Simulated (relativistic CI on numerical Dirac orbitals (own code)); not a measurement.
**Ds XCIII: q coefficients and field-shift factors**

These numbers are calculated, not measured: Dirac-Coulomb-Breit CI, orbitals from a KLI potential per configuration, derivatives by finite differences, unscaled Slater integrals, QED left out (own radial code, finite nucleus).

Configurations in the expansion (outside the closed core [Ne]): 3s²3p⁶, 3s²3p⁵3d, 3s²3p⁴3d², 3s3p⁶3d, 3p⁶3d², 3s3p⁵3d², 3s²3p⁴3d4s, 3s²3p⁵4s. Levels of other configurations are missing.

With x = (α/α₀)² − 1 an excitation energy changes as ω = ω₀ + qx; K = 2q/ω₀ is the relative enhancement. Terms are leading LS components, so labels can repeat. The field-shift factor is F = δν/δ⟨r²⟩ for the transition from the lowest level.

Lowest level 3s²3p⁶ ¹S0.

| Level | ω₀ (cm⁻¹) | q (cm⁻¹) | F (GHz/fm²) |
| --- | --- | --- | --- |
| 3s²3p⁵3d ³P°0 | 3352906 | 408400 | 646 |
| 3s²3p⁵3d ³P°1 | 3523030 | 410600 | 665 |
| 3s²3p⁵3d ³F°3 | 3532467 | 370300 | 674 |
| 3s²3p⁵3d ³D°2 | 3599635 | 396500 | 666 |
| 3s²3p⁴3d² ⁵D0 | 6833146 | 855200 | 1420 |
| 3s²3p⁴3d² ⁵D1 | 6962411 | 856300 | 1410 |
| 3s²3p⁴3d² ³F3 | 6964230 | 820600 | 1430 |
| 3s²3p⁴3d² ³F2 | 7013454 | 845600 | 1410 |
| 3s²3p⁴3d² ³G4 | 7016523 | 794900 | 1440 |
| 3s²3p⁴3d² ³F2 | 7205097 | 862700 | 1400 |
| 3s²3p⁵3d ³F°4 | 7357440 | 4.489e+06 | 1630 |
| 3s²3p⁴3d² ³P2 | 7409059 | 882100 | 1430 |
| 3s²3p⁵3d ¹D°2 | 7437024 | 4.518e+06 | 1590 |

At this charge energies of transitions that change n are usually good to better than 1 %, and those within a shell (Δn = 0) to a few per cent.

Question: Which transition from the lowest level has the largest |K|?

Answer: 3s²3p⁵3d ³F°4 at 7357440 cm⁻¹, K = 1.22.
